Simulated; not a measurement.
Harmonic frequencies (cm⁻¹) at PBE0-D4/def2-TZVP from the program: 72, 119, 138, 148, 169, 187, 240, 290, 459, 534, 637, 687, 728, 746, 778, 839, 879, 973, 987, 1274, 1346, 1444, 1448, 1469, 1478, 2224, 2713, 3053, 3064, 3140, 3145, 3155, 3162.

Each molecule was computed in one conformer, which needn't be the lowest.

(1) Which molecule is it?
A. `CS[SiH](C)S`
B. `CCSS[SiH3]`
C. `[SiH3]CSCS`
D. `C[Si](C)(S)S`

Answers

(1) A.

Wall times of runs on species here: PBE0-D4/def2-TZVP vibrational analysis (4 runs), 2 to 9.5 min each. They ran on 4 threads of various AMD EPYC, Arm Neoverse and Intel Xeon processors (where recorded). Some shared hosts; development build.
